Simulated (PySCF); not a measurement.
Molecule: 4-bromo-1-butene (SMILES C(CC=C)Br).

Molfile (atoms numbered from 1):
```
C4H7Br
     RDKit          3D

 12 11  0  0  0  0  0  0  0  0999 V2000
    2.2927   -0.0728   -0.2376 C   0  0  0  0  0  0  0  0  0  0  0  0
    1.2579    0.0853    0.5883 C   0  0  0  0  0  0  0  0  0  0  0  0
   -0.1283   -0.4246    0.3359 C   0  0  0  0  0  0  0  0  0  0  0  0
   -1.1165    0.7229    0.2198 C   0  0  0  0  0  0  0  0  0  0  0  0
   -2.9372    0.0914   -0.0432 Br  0  0  0  0  0  0  0  0  0  0  0  0
    2.1882   -0.6148   -1.1833 H   0  0  0  0  0  0  0  0  0  0  0  0
    3.2824    0.3245    0.0022 H   0  0  0  0  0  0  0  0  0  0  0  0
    1.4064    0.6368    1.5259 H   0  0  0  0  0  0  0  0  0  0  0  0
   -0.4447   -1.0832    1.1628 H   0  0  0  0  0  0  0  0  0  0  0  0
   -0.1535   -1.0293   -0.5838 H   0  0  0  0  0  0  0  0  0  0  0  0
   -0.8866    1.3682   -0.6379 H   0  0  0  0  0  0  0  0  0  0  0  0
   -1.1377    1.3406    1.1277 H   0  0  0  0  0  0  0  0  0  0  0  0
  1  2  2  0
  2  3  1  0
  3  4  1  0
  4  5  1  0
  1  6  1  0
  1  7  1  0
  2  8  1  0
  3  9  1  0
  3 10  1  0
  4 11  1  0
  4 12  1  0
M  END
```

Geometry PBE0-D3(BJ)/def2-SVP throughout; GIAO in PySCF 2.14.0 with density-fitted response routines, gas phase, one conformer, non-relativistic; equivalent atoms averaged; basis pcSseg-1.

Question: How do the absolute shieldings σ depend on the functional? (a selection of nuclei; ppm; last column core-seconds on shared hosts with different chips, so compare them loosely; the GGAs took longer than the global hybrids here, which isn't the general rule, and the cause wasn't traced)

Answer: 
```tsv
functional	kind	C2	C1	C3	C4	Br5	H8	H6	H7	H11/H12	core-s
HF	Hartree–Fock	47.4	64.5	152.8	153.2	2516.9	25.93	26.18	26.33	28.69	6.3
LDA	LDA	31.2	50.1	133.2	137.8	2203.5	24.86	25.27	25.41	27.64	15
PBE	GGA	37.0	56.0	133.7	137.7	2214.5	25.35	25.78	25.89	28.08	18
BLYP	GGA	31.3	52.3	127.4	131.5	2170.7	25.60	26.07	26.20	28.25	18
BP86	GGA	36.9	55.7	133.5	137.0	2216.1	25.43	25.84	25.96	28.13	18
OPBE	GGA	48.9	65.5	142.4	144.0	2257.6	25.37	25.76	25.81	28.11	18
KT2	GGA	49.2	66.4	137.4	142.5	2258.0	25.51	25.89	26.02	28.06	18
KT3	GGA	50.1	67.8	137.6	141.1	2240.4	25.68	26.10	26.19	28.23	18
B97-D	GGA	41.0	59.6	133.8	135.7	2204.0	25.66	26.09	26.20	28.25	18
B3LYP	global hybrid	34.1	53.9	133.8	136.7	2253.2	25.62	26.02	26.15	28.31	12
PBE0	global hybrid	40.3	58.0	140.9	143.5	2311.2	25.43	25.77	25.88	28.20	11
mPW1PW91	global hybrid	39.6	57.1	140.2	142.4	2307.0	25.50	25.84	25.94	28.25	11
WP04	global hybrid	30.2	47.9	128.9	127.2	2174.3	26.09	26.41	26.47	28.56	12
B97-2	global hybrid	43.1	60.5	140.6	142.2	2293.3	25.60	25.95	26.05	28.29	11
BHandHLYP	global hybrid	38.4	56.8	141.4	143.2	2359.1	25.69	26.02	26.15	28.41	11
CAM-B3LYP	range-separated hybrid	34.9	54.2	138.7	142.1	2291.4	25.53	25.88	26.02	28.32	14
wB97X-D	range-separated hybrid	40.0	57.3	142.0	144.8	2317.0	25.57	25.88	26.00	28.39	14
LC-wPBE	range-separated hybrid	40.8	57.1	148.5	151.8	2344.2	25.45	25.71	25.81	28.44	18
```

Question: Which nucleus among those listed moves most, in ppm?

Answer: Br5 (bromine bonded to C): from 2170.7 ppm with BLYP to 2516.9 ppm with HF. The smallest spread is 1.04 ppm, at H11/H12. Proton shifts span only some 12 ppm, so a few tenths of a ppm matter as much there as several ppm in carbon.

Relativistic effects, spin–orbit coupling among them, are left out; they matter for Br and for the light atoms bonded to it.
